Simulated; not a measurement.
Np V, configuration [Rn] 5f1 7s2 (not the ground configuration). Calculated with a radial shooting solver on a logarithmic mesh with Libxc functionals: scalar-relativistic Kohn-Sham, revPBE, spin-polarised, spherical densities, finite nucleus; open shells are filled with parallel spins first (spin-orbit coupling, left out, can overturn this in heavy ions); Fermi nuclear charge, rms radius 5.7436 fm.

Unscreened Slater integrals over Kohn-Sham orbitals (cm^-1). They are taken over the spin-up orbitals. Empty in this configuration: 6d.

\begin{tabular}{lr}
integral & value \\ \hline
F0(7s,7s) & 69519 \\
F0(7s,5f) & 86344 \\
G3(7s,5f) & 6159.8 \\
F0(7s,6p) & 82339 \\
G1(7s,6p) & 9289.6 \\
F0(7s,6s) & 84612 \\
G0(7s,6s) & 4628.5 \\
F0(7s,6d) & 77383 \\
G2(7s,6d) & 24160 \\
F0(5f,5f) & 167880 \\
F2(5f,5f) & 85524 \\
F4(5f,5f) & 56422 \\
F6(5f,5f) & 41614 \\
F0(5f,6p) & 136520 \\
F2(5f,6p) & 62391 \\
G2(5f,6p) & 39732 \\
G4(5f,6p) & 30090 \\
F0(5f,6s) & 152750 \\
G3(5f,6s) & 48534 \\
F0(5f,6d) & 110830 \\
F2(5f,6d) & 41087 \\
F4(5f,6d) & 22766 \\
G1(5f,6d) & 20688 \\
G3(5f,6d) & 17095 \\
G5(5f,6d) & 13408 \\
F0(6p,6p) & 121720 \\
F2(6p,6p) & 67081 \\
F0(6p,6s) & 130880 \\
G1(6p,6s) & 83062 \\
F0(6p,6d) & 103450 \\
F2(6p,6d) & 52435 \\
G1(6p,6d) & 58667 \\
G3(6p,6d) & 37467 \\
F0(6s,6s) & 143780 \\
F0(6s,6d) & 108040 \\
G2(6s,6d) & 31681 \\
F0(6d,6d) & 92656 \\
F2(6d,6d) & 50516 \\
F4(6d,6d) & 34511 \\
\end{tabular}

Derived for the open shells (J is the average intra-shell exchange parameter used in DFT+U). 5f: F4/F2 = 0.660, F6/F2 = 0.487, J = (286 F2 + 195 F4 + 250 F6)/6435 = 7128 cm^-1.

Time and hardware: the run behind this took 0.46 s (wall time) on one thread (processor not recorded).
